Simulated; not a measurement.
Reactions of H5PSSn, SMILES `[PH2][SnH2][SH]`.

Computed with an electronic-structure code on PBE0-D4/def2-TZVP structures; ΔE is electronic, products minus reactants. CBS: MP2 limit from def2 TZ/QZ plus the TZ coupled-cluster correction, frozen cores. This one scheme is used for every species. Functionals use def2-TZVPP. Elements past krypton have def2 core potentials. For Ge, Sn outer-core shells are correlated without core-valence functions, which leaves a few kJ/mol of doubt a bond. Scalar relativity is left out up to krypton. One conformer a species, not always the lowest.

| reaction | PBE0-D4 (kJ/mol) |
| --- | --- |
| `[PH2][SnH2][SH]` + `CCO[SiH2]Cl` → `CCO[SiH2]P` + `[SH][SnH2][Cl]` | 33 |
| `[PH2][SnH2][SH]` + `[AlH2][SiH2]S` → `[SH][SnH2][SH]` + `[AlH2][SiH2]P` | 7 |
| `[PH2][SnH2][SH]` + CH₃SH → `CSP` + `[SH][SnH3]` | 31 |
| `[PH2][SnH2][SH]` + `[CH3][GeH]([SiH3])[SH]` → `[CH3][GeH]([SiH3])[PH2]` + `[SH][SnH2][SH]` | -3 |

(1) Give the CCSD(T)/CBS values in the same order. (An estimate is asked.)

Largest T1 diagnostic: 0.014, for `[AlH2][SiH2]P`.

Results:

(1) The program gave: 36, 9, 35, -3 kJ/mol.

Wall-clock times of runs on species here: PBE0-D4/def2-TZVP vibrational analysis (9 runs), 7.5 s to 5.1 min each. They ran on 2 to 4 threads of various AMD EPYC, Arm Neoverse and Intel Xeon processors (where recorded). Some shared hosts; development build.
